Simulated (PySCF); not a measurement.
**EPR parameters of C7H8FO**

C7H8FO (doublet state).
Geometry (GFN2-xTB, Å), atoms numbered from 1 in this order:
```
atom  x, y, z in Å
C1     3.6637   -0.7333    0.3107
C2     2.4367   -0.0505    0.6692
C3     1.1548   -0.0612    0.3896
C4     0.1876    0.8105    0.9905
C5    -1.1326    0.7925    0.7211
F6    -1.9186    1.6844    1.3852
C7    -1.8603   -0.0902   -0.1965
C8    -3.3537    0.0941   -0.2002
O9    -1.2964   -0.9123   -0.8932
H10    4.0764   -1.2365    1.1863
H11    3.5033   -1.4806   -0.4764
H12    4.4036   -0.0137   -0.0425
H13    0.7352   -0.7625   -0.3425
H14    0.5447    1.5292    1.7170
H15   -3.7449   -0.0679    0.8027
H16   -3.5967    1.1155   -0.4872
H17   -3.8100   -0.6055   -0.8943
```

The hyperfine couplings belong to this conformer and change with its torsions.

The species is `C/[C]=C/C=C(/F)C(C)=O` [radical].

Method: UKS B3LYP, pcH-1 on C F H O, non-relativistic, mean-field spin-orbit, GIAO (PySCF 2.14.0). Isolated species at its GFN2-xTB geometry (one conformer only). Couplings are sensitive to structure, and on GFN2-xTB geometries they can be far from those on DFT ones. Stability of the SCF solution: not tested.

| Quantity | Value |
| --- | --- |
| g1, g2, g3 | 2.00093, 2.00201, 2.00281 |
| g_iso | 2.00192 |
| Form of g | rhombic: the two nearest values differ by 42 % of g3 − g1 |
| ⟨S²⟩ | 0.7647 (exact 0.7500) |
| HOMO–LUMO gap, α and β orbitals | 4.04, 4.21 eV |
| Basis functions | 305 |

Hyperfine couplings atom by atom, in MHz; T1 to T3 are the principal values of the dipolar part; ρ(0) is the spin density at the nucleus:

| atom | isotope | a_iso | T1 | T2 | T3 | Mulliken spin population | ρ(0) (bohr⁻³) |
| --- | --- | --- | --- | --- | --- | --- | --- |
| C1 | 13C | 17.5 | -4.8 | -4.5 | 9.3 | -0.05 | 0.0156 |
| C2 | 13C | 270.3 | -84.4 | -58.2 | 142.6 | 1.02 | 0.2404 |
| C3 | 13C | -12.2 | -18.9 | 0.8 | 18.1 | -0.15 | -0.0109 |
| C4 | 13C | 67.4 | -5.7 | 2.7 | 3.0 | 0.07 | 0.0599 |
| C5 | 13C | -2.0 | -9.6 | 4.1 | 5.5 | -0.05 | -0.0018 |
| F6 | 19F | -3.9 | -29.9 | 11.3 | 18.6 | 0.00 | -0.0009 |
| C7 | 13C | 1.7 | -0.4 | -0.2 | 0.6 | 0.00 | 0.0015 |
| C8 | 13C | 0.8 | -0.2 | -0.1 | 0.2 | 0.00 | 0.0007 |
| O9 | 17O | -5.6 | -5.5 | -0.7 | 6.2 | -0.01 | 0.0093 |
| H10 | 1H | 26.3 | -6.9 | -5.4 | 12.3 | 0.01 | 0.0059 |
| H11 | 1H | 142.9 | -5.8 | -1.8 | 7.6 | 0.07 | 0.0320 |
| H12 | 1H | 33.9 | -7.0 | -5.6 | 12.6 | 0.01 | 0.0076 |
| H13 | 1H | 169.2 | -5.7 | -0.9 | 6.7 | 0.07 | 0.0378 |
| H14 | 1H | -4.9 | -5.1 | -2.5 | 7.6 | 0.01 | -0.0011 |
| H15 | 1H | -0.3 | -0.2 | -0.2 | 0.4 | 0.00 | -0.0001 |
| H16 | 1H | -0.4 | -0.2 | -0.2 | 0.4 | 0.00 | -0.0001 |
| H17 | 1H | 0.2 | -0.3 | -0.2 | 0.5 | 0.00 | 0.0000 |

The Mulliken spin populations are largest on C2 (+1.02), C3 (-0.15), H11 (+0.07) and H13 (+0.07). No atom but C2 exceeds +0.15. The positive populations add up to 1.26 and the negative ones to -0.26, together 2S = 1.

Axes: g1 points within 6° of the C1–C2 bond and g2 points within 14° of the C3–H13 bond.

Under fast tumbling the dipolar parts average out, and these isotropic splittings remain: 1 × 1H (H13, I = 1/2, 2 lines) with 6.04 mT, 3 × 1H (H10/H11/H12, I = 1/2, 4 lines) with 2.42 mT, 1 × 1H (H14, I = 1/2, 2 lines) with 0.17 mT and 1 × 19F (F6, I = 1/2, 2 lines) with 0.14 mT.

Means are taken over nuclei equivalent by connectivity, which assumes that they swap fast. The three 1H nuclei of mean +67.7 MHz run from 26.3 to 142.9 MHz in the frozen geometry.

The 17O coupling of O9 (-5.6 MHz) shows only in satellite lines or after enrichment, since that isotope makes up about 0.038 % of natural oxygen.

The 13C coupling of C2 (270.3 MHz) shows only in satellite lines or after enrichment, since that isotope makes up about 1.07 % of natural carbon.

The spin density at the nucleus, in bohr⁻³, is negative for C3 (-0.0109), C5 (-0.0018) and H14 (-0.0011), for instance. A restricted open-shell determinant has no negative spin density anywhere; here it arises because α and β orbitals differ (spin polarisation).

Cost: the PySCF run behind this (17 atoms in its input) took 2 min of wall time on one thread of Arm Neoverse V1, with a peak memory of 1 GiB. The host was shared, so the time is rough.
